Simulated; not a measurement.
Results of a calculation; reference values are marked as such.
Es II, configuration [Rn] 5f(up 5.5, down 5.5) 7s(up 0.5, down 0.5) (fractional occupations, a model configuration). Level of theory: scalar-relativistic Kohn-Sham, PBEsol, spin-polarised, spherical densities, point nucleus (a radial shooting solver on a logarithmic mesh with Libxc functionals).

Normalised radial functions P(r) = r R(r), r in bohr:

r,6s,6p,7s
0.001814,0.1177,0.0073,0.0376
0.002498,0.1332,0.0120,0.0425
0.003413,0.1440,0.0193,0.0460
0.0047,0.1458,0.0309,0.0466
0.006472,0.1313,0.0486,0.0419
0.008842,0.0936,0.0732,0.0299
0.01218,0.0250,0.1062,0.0080
0.01677,-0.0701,0.1428,-0.0224
0.02309,-0.1679,0.1698,-0.0536
0.03155,-0.2157,0.1629,-0.0688
0.04344,-0.1507,0.0913,-0.0480
0.05983,0.0493,-0.0530,0.0159
0.08174,0.2623,-0.2011,0.0838
0.1126,0.2538,-0.2137,0.0806
0.155,-0.0956,0.0142,-0.0313
0.2135,-0.4119,0.2964,-0.1312
0.2916,-0.1546,0.2320,-0.0459
0.4016,0.4686,-0.2282,0.1519
0.5531,0.4706,-0.4762,0.1369
0.7556,-0.3414,-0.0531,-0.1341
1.041,-1.0249,0.6438,-0.2935
1.433,-0.9269,0.9234,-0.0752
1.973,-0.4502,0.6968,0.3350
2.696,-0.1267,0.3345,0.5941
3.713,-0.0177,0.0967,0.5636
5.113,-0.0010,0.0151,0.3295
6.985,0.0000,0.0011,0.1173
9.619,0.0000,0.0000,0.0208

6s: eigenvalue -65.038 eV, 5 radial nodes at r = 0.0133, 0.0560, 0.144, 0.316, 0.674 bohr, <r> = 1.28 bohr, 90 % of the charge inside 1.82 bohr. 6p: eigenvalue -31.359 eV, 4 radial nodes at r = 0.0539, 0.153, 0.348, 0.774 bohr, <r> = 1.63 bohr, 90 % of the charge inside 2.37 bohr. 7s: eigenvalue -9.451 eV, 6 radial nodes at r = 0.0133, 0.0560, 0.144, 0.314, 0.657, 1.52 bohr, <r> = 3.52 bohr, 90 % of the charge inside 5.11 bohr.

The calculation behind this took 0.44 s on one thread (processor not recorded).
